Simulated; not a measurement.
Reaction (ligand exchange at a Zn–O bond): `FC[O][ZnH]` + NH₃ → `[NH2][ZnH]` + `OCF`

Computed with an electronic-structure code on PBE0-D4/def2-TZVP structures; ΔE is electronic, products minus reactants. CCSD(T)/CBS adds triple-zeta CCSD(T) − MP2 to the extrapolated MP2 energy (def2 sets, frozen cores). This one scheme is used for every species. DFT in def2-TZVPP. B3LYP here is the variant with VWN-RPA as its local correlation; programs differ in this. Scalar relativity is left out up to krypton. Each species was taken in one conformer, which may not be the lowest.

| level | ΔE (kcal/mol) | difference from CCSD(T)/CBS |
| --- | --- | --- |
| PBE-D4 | 10.0 | -1.3 |
| B3LYP-D4 | 11.2 | -0.1 |
| ωB97M-V | 11.2 | -0.1 |
| PBE | 9.7 | -1.6 |
| r2SCAN | 11.6 | 0.3 |
| PBE0 | 10.0 | -1.3 |
| B3LYP | 10.6 | -0.7 |
| HF/def2-TZVPP | 13.0 | 1.7 |
| MP2/def2-TZVPP | 10.5 | -0.8 |
| SCS-MP2/def2-TZVPP | 11.1 | -0.2 |
| CCSD(T)/def2-TZVPP | 11.5 | 0.2 |
| HF/def2-QZVPP | 13.2 | 1.9 |
| MP2/def2-QZVPP | 10.5 | -0.8 |
| SCS-MP2/def2-QZVPP | 11.0 | -0.3 |
| MP2/CBS(def2) | 10.3 | -1.0 |
| CCSD/CBS(def2) | 11.3 | 0.0 |
| CCSD(T)/CBS | 11.3 | 0 |

Largest T1 diagnostic among the species: 0.016.

In def2-TZVPP, CCSD(T) changes the Hartree–Fock value by −1.6 kcal/mol (the triples alone add +0.0 kcal/mol) and MP2 changes it by −2.5 kcal/mol.

CCSD(T)/CBS has its own doubt, a few kJ/mol, so smaller differences from it don't rank the levels.

Wall-clock times of runs on species here (4 to 7 atoms): PBE0-D4/def2-TZVPP single point (4 runs), 0.46 to 2.3 s each on 2 to 4 threads; PBE0-D4/def2-TZVP vibrational analysis (3 runs), 7.5 to 24 s each on 2 threads. They ran on AMD EPYC 7R13 or Arm Neoverse V1 (where recorded). Some hosts were shared, and the program was a development build.
